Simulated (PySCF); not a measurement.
**TDDFT excited states: C3H3F2NSi**

Species: C3H3F2NSi.
InChI=1S/C3H3F2NSi/c4-2(1-6)3(5)7/h7H3/b3-2+

Computed with PySCF 2.14.0, density-fitted response routines, TDDFT wB97X-D/def2-SVPD, vertical, gas phase, core orbitals frozen in the response. Geometry: GFN2-xTB; no solvent, vibrations or thermal averaging. GFN2-xTB frequencies show an imaginary mode (28i cm⁻¹), so this geometry is no minimum at that level.

List the vertical singlet excitations with oscillator strengths and describe the spectrum.

| state | E (eV) | E (hartree) | f | \|μ\| (D) | main configurations (H = HOMO, L = LUMO) |
| --- | --- | --- | --- | --- | --- |
| S1 | 5.66 | 0.2078 | 0.0029 | 0.37 | H→L+1 (94%) |
| S2 | 6.04 | 0.2219 | 0.337 | 3.83 | H→L (93%) |
| S3 | 7.03 | 0.2583 | 0.0041 | 0.39 | H-1→L (78%), H-4→L (14%) |
| S4 | 7.17 | 0.2634 | 0.0044 | 0.40 | H-2→L (73%), H→L+2 (12%) |
| S5 | 7.35 | 0.2702 | 0.0001 | 0.05 | H→L+2 (70%), H-2→L (13%) |
| S6 | 7.81 | 0.2870 | 0.073 | 1.57 | H-3→L (24%), H-6→L (23%), H-1→L+1 (19%) |
| S7 | 7.99 | 0.2935 | 0.0008 | 0.16 | H→L+4 (28%), H-6→L+1 (23%), H-3→L+1 (11%) |
| S8 | 8.22 | 0.3022 | 0.0043 | 0.37 | H-5→L (53%), H-4→L (23%) |

Triplets (Tamm–Dancoff): T1 3.63 eV, H→L (95%); T2 5.31 eV, H→L+1 (92%); T3 6.27 eV, H-1→L+1 (22%), H-4→L+1 (17%), H-6→L (16%).

The lowest singlet comes at 219 nm (546 kJ/mol) in the ultraviolet; it is very weak; its leading configuration is HOMO→LUMO+1 (94%). The most intense listed level is S2 at 6.04 eV (205 nm, f = 0.337), 0.38 eV above S1. Löwdin shares by element: HOMO carbon 49% or more, nitrogen 14%, fluorine 11% or more (atoms not listed hold the other 25%); LUMO carbon 60%, nitrogen 15% (atoms not listed hold the other 24%). Weighted by f, the mean energy of these states is 6.38 eV. The oscillator strengths of these states sum to 0.426; summed over the whole spectrum of an exact calculation they would give the number of electrons, 60 (Thomas–Reiche–Kuhn). The listed states span 2.57 eV, and the widest gap between neighbours is 0.99 eV (S2 to S3). Only the lowest 8 singlets were computed, as vertical energies without vibronic structure.

Timing: the TDDFT wB97X-D/def2-SVPD run behind this (10 atoms in its input) took 30 s of wall time on one thread of Arm Neoverse V1, with a peak memory of 0.72 GiB. The host was shared with other jobs, which can slow a run.
